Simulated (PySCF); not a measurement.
# Core-level binding energies of (H2B-mu-SMe)2

Compound: (H2B-mu-SMe)2, C₂H₁₀B₂S₂.
Geometry (PBE0-D3(BJ)/def2-SVP, Å), atoms numbered from 1 in this order:
```xyz
16
C2H10B2S2 angstrom
B     -0.7467    0.2677    1.4712
H     -1.6942    0.1553    2.2161
H      0.2224    0.8660    1.8882
S     -0.2879   -1.5195    0.8137
C      1.4774   -1.4296    0.4263
B     -1.1861   -0.8561   -0.7958
H     -2.2850   -1.3617   -0.8420
H     -0.4874   -0.9519   -1.7825
S     -1.4052    1.0035   -0.2206
C      0.0102    1.8771   -0.9334
H      1.7252   -2.2688   -0.2371
H      1.7342   -0.4834   -0.0627
H      2.0385   -1.5245    1.3654
H     -0.2004    2.0568   -1.9960
H      0.1164    2.8377   -0.4119
H      0.9344    1.2975   -0.8326
```

Computed with delta-SCF UKS SCAN, pcX-2 on the ionised atom, pcseg-1 elsewhere, spin-free X2C in PySCF 2.14.0. Vertical ΔSCF values, vacuum level as zero.

Give the core binding energies atom by atom.

```csv
atom(s),bonded to,level,binding energy (eV),count
S4/S9,C and 2 B,S 1s,2477.49,2
C5/C10,S and 3 H,C 1s,291.53,2
B1/B6,2 S and 2 H,B 1s,195.02,2
```

Which effective nuclear charge Zeff reproduces each element's mean 1s value in the hydrogen-like formula E = 13.606 eV × Zeff²?

B (Z = 5): mean 195.0 eV, Zeff = 3.79, Z − Zeff = 1.21; C (Z = 6): mean 291.5 eV, Zeff = 4.63, Z − Zeff = 1.37; S (Z = 16): mean 2477.5 eV, Zeff = 13.49, Z − Zeff = 2.51. Means run over the listed sites, weighted by atom count.

Which photon energy gives electrons from B 1s of B1/B6 a kinetic energy of 150 eV, and what is their de Broglie wavelength?

hν = 195.02 + 150 = 345.02 eV, recoil neglected; λ = 12.264 Å/√(E/eV) = 1.00 Å.

Atoms equivalent by their bonding share one computed value, that of the first of them. Not every level is listed. Isolated species at its PBE0-D3(BJ)/def2-SVP geometry (one conformer only).

Timing: the PySCF run behind this (16 atoms in its input) took 31 s of wall time on one thread of Arm Neoverse V2, with a peak memory of 0.64 GiB. The host was shared, so the time is rough.
